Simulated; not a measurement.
Consider the redistribution: `[AlH2][O][SiH2]S` + `[CH3][Al]([CH3])[CH2]Cl` → `[CH3][Al]([AlH2])[CH2]Cl` + `CO[SiH2]S`.

Isolated molecules relaxed with PBE0-D4/def2-TZVP; ΔE leaves out vibrations. CCSD(T)/CBS adds triple-zeta CCSD(T) − MP2 to the extrapolated MP2 energy (def2 sets, frozen cores). This one scheme is used for every species. Functionals use def2-TZVPP. Each species was taken in one conformer, which may not be the lowest. Close contacts that the SMILES don't draw, and that count in the energies: Cl···Al 2.50 Å in `[CH3][Al]([CH3])[CH2]Cl`; Cl···Al 2.50 Å in `[CH3][Al]([AlH2])[CH2]Cl`.

`[AlH2][O][SiH2]S`:

Cartesian coordinates in Å:
```
Al 2.014 -0.277 -0.109
O 0.560 0.585 -0.057
Si -1.044 0.760 0.074
S -2.011 -0.979 0.856
H 3.328 0.507 0.274
H 1.976 -1.787 -0.570
H -1.603 1.077 -1.262
H -1.370 1.820 1.057
H -1.851 -1.705 -0.263
```

`[CH3][Al]([CH3])[CH2]Cl`:

```xyz
13

C     1.908   -0.424    0.232
Al    0.022    0.047    0.052
C    -1.326   -0.234    1.435
C    -0.538    0.962   -1.598
Cl   -0.842   -0.784   -2.139
H     2.421   -0.444   -0.733
H     2.040   -1.403    0.703
H     2.430    0.302    0.864
H    -1.236    0.522    2.223
H    -2.342   -0.169    1.038
H    -1.217   -1.209    1.920
H    -1.498    1.466   -1.687
H     0.177    1.368   -2.310
```

`[CH3][Al]([AlH2])[CH2]Cl`:

Cartesian coordinates in Å:
```
C -2.021 0.077 -0.208
Al -0.082 -0.127 -0.038
Al 1.275 -1.310 1.825
C 0.998 0.719 -1.462
Cl 1.024 2.102 -0.237
H -2.517 0.160 0.763
H -2.452 -0.796 -0.712
H -2.284 0.958 -0.801
H 0.690 -1.624 3.277
H 2.794 -1.752 1.593
H 2.039 0.464 -1.641
H 0.536 1.129 -2.358
```

`CO[SiH2]S`:

Z-matrix (Å, degrees):
```
C
O 1 1.410
H 1 1.091 2 108.1
H 1 1.096 2 111.7 3 119.3
H 1 1.095 2 111.3 3 -119.1
Si 2 1.639 1 122.6 3 -170.3
S 6 2.120 2 109.8 1 171.1
H 6 1.488 2 108.6 1 49.0
H 6 1.485 2 111.9 1 -72.6
H 7 1.344 6 94.3 2 -69.2
```

```tsv
level	ΔE (kcal/mol)
PBE0-D4	59.6
ωB97X-V	62.0
PBE	57.8
PBE0	59.2
HF/def2-TZVPP	63.6
HF/def2-QZVPP	64.2
MP2/CBS(def2)	68.5
CCSD/CBS(def2)	64.5
```

Task: What does CCSD(T)/CBS give? (Best estimate.)

Result: The calculation gave: +64.2 kcal/mol. The listed levels differ from it by -4.6, -2.2, -6.4, -5.0, -0.6, 0.0, 4.3, 0.3 kcal/mol.

Largest T1 diagnostic among the species: 0.012.

From PBE to PBE0 (25 % exact exchange), in def2-TZVPP and without D4, ΔE moves by +1.5 kcal/mol.

CCSD(T)/CBS has its own doubt, a few kJ/mol and more with outer-core shells, so smaller differences from it don't rank the levels.

Wall-clock times of runs on species here (9 to 13 atoms): PBE0-D4/def2-TZVPP single point (4 runs), 3.3 to 7 s each on 2 to 4 threads; wB97X-V/def2-TZVPP single point (4 runs), 8.5 to 18 s each on 2 to 4 threads; CCSD(T)/def2-QZVPP single point, 14 s on one NVIDIA H100 GPU, with 2 threads; PBE0-D4/def2-TZVP relaxation (4 runs), 9 s to 3.5 min each on 2 to 4 threads, plus one NVIDIA H100 GPU for one of the runs; PBE0-D4/def2-TZVP vibrational analysis (2 runs), 42 s to 2.3 min each on 2 threads, plus one NVIDIA H100 GPU for one of the runs; CCSD(T)/def2-TZVPP single point (4 runs), 2 s to 5.1 min each on 2 to 4 threads, plus one NVIDIA H100 GPU for one of the runs. They ran on various AMD EPYC and Arm Neoverse processors. The hosts and some GPUs were shared, and the program was a development build.
